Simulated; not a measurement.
A structure relaxed at PBE0-D4/def2-SVP, charge 0, singlet:

```xyz
11

Be   -0.024    0.227   -0.422
C    -1.432    0.974    0.085
C    -1.569    1.508    1.312
H    -2.318    1.064   -0.564
H    -0.760    1.485    2.055
H    -2.490    2.000    1.651
C     1.386   -0.541   -0.890
C     1.605   -1.851   -0.674
H     2.206   -0.010   -1.399
H     0.868   -2.494   -0.175
H     2.529   -2.361   -0.978
```

Give its formula, name or SMILES and point group.

Be(vinyl)2 (C4H6Be). Point group C2 (tolerance 0.1 Å).

Summarise the bond lengths by kind (pairs closer than 1.2 times the sum of covalent radii, bridged metal pairs left out).

2 × Be–C 1.67 Å; 2 × C–C 1.35 Å; 6 × C–H 1.10 Å.

Timing: the PBE0-D4/def2-SVP relaxation behind this (11 atoms in its input) needed 51 s of wall time on 2 threads of Arm Neoverse N1. The host was shared, so the time is rough. The program was a development build.
